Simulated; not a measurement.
Candidate structures and what became of them. [SrF2]+. Multiplicity 2 throughout.

Atoms are numbered as in this geometry, which each start damages in one way:

```xyz
3

Sr     0.0000     0.0000     0.0000
F     -0.2523     1.5017    -1.3196
F      0.2523    -1.5017     1.3196
```
Charge +1, spin multiplicity 2.

Level of theory: PBE/def2-TZVP with def2 ECPs, unrestricted as run.

```json
[
 {"": "A", "start": "all coordinates scaled by 1.25", "first stationary point": "minimum", "final structure": "same bonds; against C: F–Sr 2.15 against 2.21 Å; sorted bond angles differing by up to 125°, perhaps another electronic state", "point group": "D∞h", "ΔE (kcal/mol)": "6.6"},
 {"": "B", "start": "bond Sr1-F2 stretched by 1.4 A", "first stationary point": "minimum", "final structure": "same bonds; against C: F–Sr 2.15 against 2.21 Å; sorted bond angles differing by up to 125°, perhaps another electronic state", "point group": "D∞h", "ΔE (kcal/mol)": "6.6"},
 {"": "C", "start": "positions of Sr1 and F2 exchanged", "first stationary point": "saddle of order 2 (C∞v; mode on F)", "final structure": "same bonds", "point group": "C2v", "ΔE (kcal/mol)": "0.0"},
 {"": "D", "start": "positions of Sr1 and F3 exchanged", "first stationary point": "saddle of order 2 (C∞v; mode on F)", "final structure": "same bonds", "point group": "C2v", "ΔE (kcal/mol)": "0.0"},
 {"": "E", "start": "all coordinates scaled by 0.88", "first stationary point": "minimum", "final structure": "same bonds; against C: F–Sr 2.15 against 2.21 Å; sorted bond angles differing by up to 125°, perhaps another electronic state", "point group": "D∞h", "ΔE (kcal/mol)": "6.6"},
 {"": "F", "start": "bond Sr1-F3 stretched by 0.9 A", "first stationary point": "minimum", "final structure": "same bonds; against C: F–Sr 2.15/2.16 against 2.21 Å; sorted bond angles differing by up to 125°, perhaps another electronic state", "point group": "D∞h", "ΔE (kcal/mol)": "6.6"}
]
```

A symmetric start tends to keep its symmetry and may stop on a saddle point; such points were followed down their imaginary modes. ΔE is the electronic energy of the final structure above the lowest one found. Bonds are judged by distance (1.2 times the sum of covalent radii, 1.32 for bridging hydrogen, 1.5 where pieces are held stiffly; atoms across a flat four-ring of two O, N, S or halogen bridges, and doubly bridged s-block atoms, are not joined). An optimiser finds the nearest stationary point, so a lower structure may exist.
Spin–orbit coupling is left out, which matters for heavy atoms.
